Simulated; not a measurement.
All-electron atom: the promethium ion Pm+ in [Xe] 4f5 6s1 (the NIST ground configuration).

Calculated with a radial shooting solver on a logarithmic mesh with Libxc functionals: scalar-relativistic Kohn-Sham, PBEsol, spin-polarised, spherical densities, finite nucleus; open shells are filled with parallel spins first (spin-orbit coupling, left out, can overturn this in heavy ions); Fermi nuclear charge, rms radius 4.962 fm.

Energy parts (hartree):
| part | energy |
|---|---|
| total | -10016.3250 |
| kinetic | 10681.3852 |
| electron-nucleus | -24345.5988 |
| Hartree | 3872.9584 |
| exchange-correlation | -225.0698 |

Orbitals (lengths in bohr, moments of r in powers of bohr; r(90%) holds 90 % of the orbital's charge):
orbital  occ.  eigenvalue (hartree)      <r>  r(90%)
1s up       1             -1653.848  0.02319  0.0419
1s down     1             -1653.848  0.02319  0.0419
2s up       1             -269.0758  0.09899   0.153
2s down     1             -269.0746  0.09899   0.153
2p up       3             -240.3673  0.08712   0.142
2p down     3             -240.3665  0.08712   0.142
3s up       1             -58.84144   0.2607   0.382
3s down     1             -58.78744   0.2606   0.382
3p up       3             -49.82502   0.2590   0.388
3p down     3             -49.77135   0.2588   0.387
3d up       5             -37.44773   0.2364   0.369
3d down     5             -37.40610   0.2362   0.368
4s up       1             -11.90676   0.5933   0.852
4s down     1             -11.76953   0.5930   0.852
4p up       3              -8.94825   0.6283   0.914
4p down     3              -8.81049   0.6280   0.914
4d up       5              -4.76903   0.6888    1.04
4d down     5              -4.63076   0.6891    1.04
4f up       5              -0.33963    1.034    1.82
4f down     0              -0.21905    1.106    2.00
5s up       1              -1.79169    1.434    2.07
5s down     1              -1.70536    1.451    2.09
5p up       3              -1.07904    1.682    2.47
5p down     3              -1.01073    1.706    2.50
5d up       0              -0.28313    2.813    4.44
5d down     0              -0.23710    2.834    4.45
6s up       1              -0.32071    3.891    5.61
6p up       0              -0.20378    4.900    7.12

The highest occupied level is 6s up at -8.727 eV. For comparison, the ionisation energy in NIST's Atomic Spectra Database is 10.94 eV (semi-empirical). In exact Kohn-Sham theory the highest level is minus the ionisation energy, but local and semilocal functionals leave it too shallow, through self-interaction and a potential that decays too fast; potentials with the right tail come closer. The electron density at the nucleus is 5.131e+05 e/bohr^3 (large components only). Spin moment in Bohr magnetons: 6. Summed over all electrons, <r^2> = 58.89 bohr^2, which gives a Langevin (diamagnetic) susceptibility term of -46.6 x 10^-6 cm^3/mol. The spin density at the nucleus is 26.33 e/bohr^3 (1s 0.11, 2s -0.44, 3s -8.09, 4s -0.14, 5s 8.69, 6s 26.20). The density falls to 0.001 e/bohr^3 at r = 4.55 bohr.

The run behind this took 0.26 s of wall time on one thread (processor not recorded).
